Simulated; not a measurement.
Np V, configuration [Rn] 5f3.

All-electron calculation, Dirac Kohn-Sham, PBE, spin-unpolarised, spherical densities, finite nucleus; open shells fill j = l - 1/2 first; Fermi nuclear charge, rms radius 5.7436 fm. Program: a radial shooting solver on a logarithmic mesh with Libxc functionals.

Energy parts (eV):
total: -785251.17
kinetic: 965869.05
electron-nucleus: -2026808.51
Hartree: 288936.15
exchange-correlation: -13247.85

Orbitals (lengths in bohr, moments of r in powers of bohr; <r^-3> diverges for s and p1/2; r(max) is where P^2 peaks):
orbital  occ.  eigenvalue (eV)    r(max)       <r^4>  <r^-3>
1s1/2       2        -118773.8  0.007973   1.853e-07       -
2s1/2       2        -22307.92   0.04778  0.00002500       -
2p1/2       2        -21543.83   0.03397  0.00001422       -
2p3/2       4        -17505.28   0.04303  0.00002735   36750
3s1/2       2        -5681.499    0.1349   0.0008884       -
3p1/2       2        -5328.509    0.1247   0.0007507       -
3p3/2       4        -4395.396    0.1427    0.001208    9159
3d3/2       4        -3829.651    0.1097   0.0007627    1632
3d5/2       6        -3641.398    0.1144   0.0008736    1248
4s1/2       2        -1486.790    0.3001     0.01793       -
4p1/2       2        -1326.149    0.2958     0.01819       -
4p3/2       4        -1081.527    0.3305     0.02800    2430
4d3/2       4        -823.9850    0.3181     0.02921   407.0
4d5/2       6        -779.1230    0.3280     0.03289   302.8
4f5/2       6        -440.5571    0.2784     0.03445   75.22
4f7/2       8        -428.7544    0.2827     0.03649   70.30
5s1/2       2        -362.6888    0.6219      0.3194       -
5p1/2       2        -299.6097    0.6390      0.3811       -
5p3/2       4        -240.8521    0.7106      0.5902   581.9
5d3/2       4        -147.8777    0.7656      0.9818   81.20
5d5/2       6        -139.0846    0.7888       1.117   59.60
5f5/2       3         -41.6705    0.9946       6.753   7.364
5f7/2       0         -40.5710     1.013       7.342   6.756
6s1/2       2         -86.3236     1.311       6.990       -
6p1/2       2         -67.2954     1.421       10.51       -
6p3/2       4         -56.6801     1.598       16.80   103.0

The highest occupied level is 5f5/2 at -41.671 eV. The electron density at the nucleus is 6.755e+06 e/bohr^3. For comparison, the ionisation energy in NIST's Atomic Spectra Database is 48 eV (theoretical). In exact Kohn-Sham theory the highest level is minus the ionisation energy, but local and semilocal functionals leave it too shallow, through self-interaction and a potential that decays too fast; potentials with the right tail come closer. The density falls to 0.001 e/bohr^3 at r = 3.40 bohr. Summed over all electrons, <r^2> = 47.10 bohr^2, which gives a Langevin (diamagnetic) susceptibility term of -37.3 x 10^-6 cm^3/mol.

Beside tabulated values, note that spin-unpolarised runs miss the spin-polarisation part of the exchange energy of open shells.

The calculation behind this took 0.21 s on one thread (processor not recorded).
